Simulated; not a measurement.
Program: an electronic-structure code. Geometries: PBE0-D4/def2-TZVP. ΔE: electronic, gas phase. CBS: MP2 limit from def2 TZ/QZ plus the TZ coupled-cluster correction, frozen cores. DFT in def2-TZVPP. HSE06 is defined as in plane-wave codes. One conformer a species, not always the lowest.

Reaction (substitution at a C–Al bond): `[CH3][Al]([SiH3])[Cl]` + `COB(O)F` → `COB(F)OC` + `[SiH3][AlH][Cl]`

```
             level  ΔE (kJ/mol)  difference from CCSD(T)/CBS
            PBE-D4        103.7                         -0.8
            B97M-V         95.5                         -9.0
           r2SCANh        105.6                          1.1
             HSE06        104.0                         -0.5
           LC-ωPBE        103.2                         -1.3
RPA@PBE/def2-TZVPP         90.9                        -13.6
       HF/def2-SVP         77.3                        -27.2
     CCSD/def2-SVP         85.3                        -19.2
   CCSD/def2-TZVPP         99.9                         -4.6
CCSD(T)/def2-TZVPP        101.5                         -3.0
       CCSD(T)/CBS        104.5                            0
```

Largest T1 diagnostic among the species: 0.012.

Leaving LDA and LC-ωPBE aside and taking each functional with its dispersion term where it has one, the values, not all of them listed here, spread over 10.3 kJ/mol, from B97M-V to PBE-QIDH. At CCSD(T), def2-SVP lies −19.3 kJ/mol from the extrapolated value and def2-TZVPP −3.0 kJ/mol. In def2-TZVPP, CCSD(T) changes the Hartree–Fock value by +16.5 kJ/mol (the triples alone add +1.6 kJ/mol) and MP2 changes it by +24.6 kJ/mol.

CCSD(T)/CBS has its own doubt, a few kJ/mol and more with outer-core shells, so smaller differences from it don't rank the levels.

Wall-clock times of runs on species here (7 to 12 atoms): PBE-D4/def2-TZVPP single point (4 runs), 1.6 to 4.3 s each; PBE0-D4/def2-TZVPP single point (4 runs), 1.9 to 6 s each; CCSD(T)/def2-SVP single point (4 runs), 1.6 to 10 s each; PBE0-D4/def2-TZVP relaxation (4 runs), 13 to 98 s each; CCSD(T)/def2-TZVPP single point (4 runs), 26 s to 3.6 min each; PBE0-D4/def2-TZVP vibrational analysis (4 runs), 76 s to 3.6 min each. They ran on 2 to 4 threads (processor not recorded). The program was a development build.
